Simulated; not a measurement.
Correlation energies from several functionals, in hartree. Species: Rf2+ [Rn] 5f14 7s2; Tm58+ [Ne] 3s1; Re [Xe] 4f14 5d5 6s2; F5+ [He] 2s2. Calculated with a radial shooting solver on a logarithmic mesh with Libxc functionals: non-relativistic Kohn-Sham, PBE, spin-polarised, spherical densities, point nucleus. Every spin shell is full or empty, so the densities are truly spherical. Functionals are evaluated on that one density, not self-consistently.

\begin{tabular}{lrrrr}
functional & Rf2+ & Tm58+ & Re & F5+ \\ \hline
PW92 & -11.119 & -1.4789 & -7.6678 & -0.32141 \\
VWN5 & -11.163 & -1.4828 & -7.7000 & -0.32292 \\
PBEsol & -7.4487 & -0.56225 & -5.0207 & -0.12712 \\
LYP & -5.7077 & -0.56361 & -3.9926 & -0.12681 \\
PW91 & -7.1599 & -0.59085 & -4.8066 & -0.12003 \\
AM05 & -10.537 & -1.3405 & -7.2157 & -0.28207 \\
TPSS & -6.6905 & -0.46767 & -4.4725 & -0.10444 \\
r2SCAN & -6.7707 & -0.47959 & -4.5552 & -0.10548 \\
\end{tabular}

Time and hardware: 4 timed runs behind this took 0.09 to 0.36 s of wall time each, on one thread (processor not recorded).
